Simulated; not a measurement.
Program: an electronic-structure code.

input.yaml

```yaml
crystal:
  periodic: [false, false, false]
  atoms:
    - { symbol: "N", position_ang: [-0.835829, -2.050384, 0.832185] }
    - { symbol: C, position_ang: [-0.046005, -0.9015, 1.384524] }
    - { symbol: "N", position_ang: [-0.332312, 0.233831, 0.395012] }
    - { symbol: C, position_ang: [0.698089, 0.700461, -0.272126] }
    - { symbol: Si, position_ang: [0.472376, 2.040171, -1.651937] }
    - { symbol: H, position_ang: [-1.417811, -1.529438, 0.108459] }
    - { symbol: H, position_ang: [-1.454388, -2.116203, 1.693927] }
    - { symbol: H, position_ang: [1.053166, -0.964121, 1.530962] }
    - { symbol: H, position_ang: [-0.499202, -0.546325, 2.304755] }
    - { symbol: H, position_ang: [1.738322, 0.314596, -0.116218] }
    - { symbol: H, position_ang: [-0.387434, 1.477617, -2.657875] }
    - { symbol: H, position_ang: [1.813354, 2.32081, -2.231995] }
    - { symbol: H, position_ang: [-0.12408, 3.230708, -1.085915] }
basis:
  gaussian: { orbitals: STO-3G }
hamiltonian:
  xc: revpbe
  dispersion: d4
md:
  timestep: 0.5
  n_steps: 25
  ensemble: nve
  temperature: 100.0
  initial_velocities: maxwell_boltzmann
  seed: 151993
  friction: 0.01
```

Command:

```bash
$ dft run input.yaml --threads 1 --pin off --max-ram 2048MiB --backend cpu --events-out ev --progress --plain --runs-dir out
```

What does the program answer?

The input was rejected before any iteration.

```
Error: invalid value for `md.friction`: only applies to ensemble: nvt_langevin or npt_langevin — drop it or switch ensemble
```

Run time: the revPBE-D4/STO-3G dynamics run behind this (13 atoms in its input) lasted 0.01 s of wall time on one thread of Arm Neoverse V1. The host was shared, and the program was a development build.
